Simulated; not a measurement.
Input:

Input:
```yaml
crystal:
  periodic: [false, false, false]
  atoms:
    - {symbol: Mo, position_ang: [0.18073758, 0.00842069, -0.26985860]}
    - {symbol: O, position_ang: [1.55900506, -0.76635306, -0.68020215]}
    - {symbol: Cl, position_ang: [0.40345481, 0.72778080, 1.86564670]}
    - {symbol: Cl, position_ang: [-0.90583158, 1.46847201, -1.35955249]}
    - {symbol: Cl, position_ang: [-1.27732897, -1.54262886, 0.50101127]}
basis:
  gaussian:
    orbitals: def2-TZVP
hamiltonian:
  xc: b3lyp
  dispersion: d3bj
magnetization: {spin_polarized: true, initial_magnetization: 1}
relax: {f_tol: 0.002, max_steps: 150}
```

Task: Predict the final energy.

Result: -1524.38715 Eh (B3LYP-D3(BJ)/def2-TZVP). The basis has 182 functions.

The spin state was set by rule; other spins were not relaxed.
